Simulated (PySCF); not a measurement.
Zero-point energy (kcal/mol) of eight compounds of closed-shell metals: PBE-D3(BJ) beside B3LYP-D3(BJ), computed with PySCF for isolated molecules in the bases named; differences from unrounded values. The eight are the first of their class met in an unordered collection, after screening for sound electronic states; none was chosen by its value. Each level has its own optimised geometry.

| molecule | basis | B3LYP-D3(BJ) | PBE-D3(BJ) | difference |
|---|---|---|---|---|
| Al(Cl)(OH)2(OH2) (AlClH4O3), SMILES O.[OH][Al]([OH])[Cl] (of its parts, which are bonded in the computed structure), neutral, multiplicity 1 | def2-SVP | 34.09 | 33.07 | -1.02 |
| Al(H)2(Cl)(MeCN) (C₂H₅AlClN), SMILES C(C)#N.[Cl][AlH2] (of its parts, which are bonded in the computed structure), neutral, multiplicity 1 | def2-SVP | 39.22 | 38.05 | -1.17 |
| Al(F)(H)(iPr) (C₃H₈AlF), SMILES [F][AlH][CH](C)C | def2-SVP | 63.68 | 62.01 | -1.67 |
| Ga(Br)(OH)(NH2) (BrGaH3NO), SMILES [OH][Ga]([Br])[NH2] | def2-SVP | 24.57 | 24.18 | -0.39 |
| Al(H)(Cl)2(MeCN) (C2H4AlCl2N), SMILES CC#N.[Cl][AlH][Cl] (of its parts, which are bonded in the computed structure), neutral, multiplicity 1 | def2-SVP | 36.03 | 34.99 | -1.04 |
| Al(All)(H)2 (C₃H₇Al), SMILES C=C[CH2][AlH2] | def2-SVP | 52.16 | 50.74 | -1.42 |
| Al(OH)3(NH3) (AlH₆NO₃), SMILES N.[OH][Al]([OH])[OH] (of its parts, which are bonded in the computed structure), neutral, multiplicity 1 | def2-SVP | 49.33 | 48.05 | -1.28 |
| Al₂H₄O₄, SMILES [Al]([OH])([Al]([OH])[OH])[OH] | def2-SVP | 34.27 | 33.35 | -0.92 |

PBE-D3(BJ) lies below B3LYP-D3(BJ) in 8 and above it in 0 of the eight; the mean signed difference is -1.11 and the largest -1.67 kcal/mol.
